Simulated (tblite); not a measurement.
Parent: `[CH2:1]=[CH:2][SiH2:3][C@H:4]([CH3:5])[Cl:6]` with C1–C2–Si3–C4 -133°, C2–Si3–C4–C5 58°, C4H9ClSi.

The geometries are computed with GFN2-xTB (gas phase). One conformer each, not checked by frequencies here.

```
coordinate of the parent    value
                   C1=C2  1.324 Å
                  C2–Si3  1.880 Å
                  Si3–C4  1.921 Å
                   C4–C5  1.515 Å
                  C4–Cl6  1.799 Å
               C1–C2–Si3   125.0°
               C2–Si3–C4   107.3°
               Si3–C4–C5   114.5°
              Si3–C4–Cl6   106.6°
               C5–C4–Cl6   109.1°
```

Problem. How does the shared frame change in `[CH2:1]=[CH:2][SiH2:3][C@:4]([CH3:5])([Cl:6])[CH2:7][Cl:8]` with C1–C2–Si3–C4 108°, C2–Si3–C4–C5 -172°, Si3–C4–C7–Cl8 -56°, C5H10Cl2Si? Atoms pair as C1 = C1, C2 = C2, Si3 = Si3, C4 = C4, C5 = C5, Cl6 = Cl6 (parent first).

Solution. 
```json
{"parent": "C1=C2", "relative": "C1=C2", "value in the relative": "1.324 Å", "change": "0.000"}
{"parent": "C2–Si3", "relative": "C2–Si3", "value in the relative": "1.879 Å", "change": "-0.001"}
{"parent": "Si3–C4", "relative": "Si3–C4", "value in the relative": "1.932 Å", "change": "+0.011"}
{"parent": "C4–C5", "relative": "C4–C5", "value in the relative": "1.515 Å", "change": "0.000"}
{"parent": "C4–Cl6", "relative": "C4–Cl6", "value in the relative": "1.807 Å", "change": "+0.008"}
{"parent": "C1–C2–Si3", "relative": "C1–C2–Si3", "value in the relative": "124.7°", "change": "-0.3"}
{"parent": "C2–Si3–C4", "relative": "C2–Si3–C4", "value in the relative": "106.5°", "change": "-0.8"}
{"parent": "Si3–C4–C5", "relative": "Si3–C4–C5", "value in the relative": "113.2°", "change": "-1.3"}
{"parent": "Si3–C4–Cl6", "relative": "Si3–C4–Cl6", "value in the relative": "105.8°", "change": "-0.8"}
{"parent": "C5–C4–Cl6", "relative": "C5–C4–Cl6", "value in the relative": "108.0°", "change": "-1.1"}
```

Of the parent's bonds, Si3–C4 changes most (+0.011 Å). Bonds of the relative outside the shared frame: C4–C7 1.514, C7–Cl8 1.775 Å. Point group C1 → C1.

Time and hardware: of two timed runs behind this (GFN2-xTB geometry optimisation; inputs of 15 to 18 atoms), the shorter took 0.65 s of wall time and the longer 1.1 s, on one thread of Arm Neoverse V1 or Arm Neoverse V2. The hosts were shared, so the times are rough.
